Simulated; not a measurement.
Consider the hydrogenolysis of a B–F bond: `FBOCF` + H₂ → `BOCF` + H–F.

Gas-phase electronic energies from the program, PBE0-D4/def2-TZVP geometries. CBS: MP2 limit from def2 TZ/QZ plus the TZ coupled-cluster correction, frozen cores. This one scheme is used for every species. DFT in def2-TZVPP. HSE06 is defined as in plane-wave codes. Each species was taken in one conformer, which may not be the lowest.

`FBOCF`:

Cartesian coordinates in Å:
```
F 2.186 0.700 1.102
B 1.164 0.565 0.280
O 0.248 -0.383 0.581
C -0.885 -0.542 -0.201
F -1.903 0.197 0.330
H 1.083 1.251 -0.696
H -0.718 -0.195 -1.226
H -1.175 -1.593 -0.170
```

H₂:

Cartesian coordinates in Å:
```
H -0.190 -0.125 0.296
H 0.190 0.125 -0.296
```

`BOCF`:

```xyz
8

B     0.442   -0.296    1.242
O     0.462   -0.572   -0.079
C    -0.245    0.204   -0.988
F    -1.387   -0.456   -1.335
H    -0.156    0.666    1.640
H     1.048   -1.036    1.956
H    -0.528    1.166   -0.549
H     0.364    0.324   -1.887
```

H–F:

Z-matrix (Å, degrees):
```
F
H 1 0.920
```

```tsv
level	ΔE (kcal/mol)	difference from CCSD(T)/CBS
revPBE-D4	31.1	1.0
PBE0-D4	30.8	0.7
BHLYP-D4	32.0	1.9
B2PLYP	31.7	1.6
PBE-QIDH	30.9	0.8
revPBE	30.5	0.4
BLYP	32.0	1.9
r2SCANh	33.2	3.1
r2SCAN0	32.7	2.6
HSE06	30.6	0.5
HF/def2-SVP	33.3	3.2
MP2/def2-SVP	35.9	5.8
CCSD(T)/def2-SVP	34.8	4.7
MP2/def2-TZVPP	31.2	1.1
SCS-MP2/def2-TZVPP	30.9	0.8
CCSD/def2-TZVPP	30.5	0.4
CCSD(T)/CBS	30.1	0
```

Largest T1 diagnostic among the species: 0.013.

At CCSD(T), def2-SVP lies +4.7 kcal/mol from the extrapolated value and def2-TZVPP +0.7 kcal/mol. Leaving LDA and LC-ωPBE aside and taking each functional with its dispersion term where it has one, the values, not all of them listed here, spread over 3.0 kcal/mol, from HSE06-D4 to B97M-V. LDA lies +1.8 kcal/mol from PBE without D4. From r2SCAN to r2SCAN0 (25 % exact exchange), in def2-TZVPP and without D4, ΔE moves by −1.0 kcal/mol.

CCSD(T)/CBS has its own doubt, a few kJ/mol and more with outer-core shells, so smaller differences from it don't rank the levels.

Wall times of runs on species here (2 to 8 atoms): revPBE-D4/def2-TZVPP single point (4 runs), 0.1 to 3.4 s each; CCSD(T)/def2-SVP single point (4 runs), 0.1 to 7.5 s each; BHLYP-D4/def2-TZVPP single point (4 runs), 0.1 to 4.6 s each; LC-wPBE/def2-TZVPP single point (2 runs), 1.9 to 4.2 s each; PBE0-D4/def2-TZVP relaxation (4 runs), 0.15 to 43 s each; PBE0-D4/def2-TZVP vibrational analysis (4 runs), 0.15 s to 2.9 min each. They ran on 2 threads of Arm Neoverse N1 or Arm Neoverse V1 (where recorded). Some hosts were shared, so the times are rough. The program was a development build.
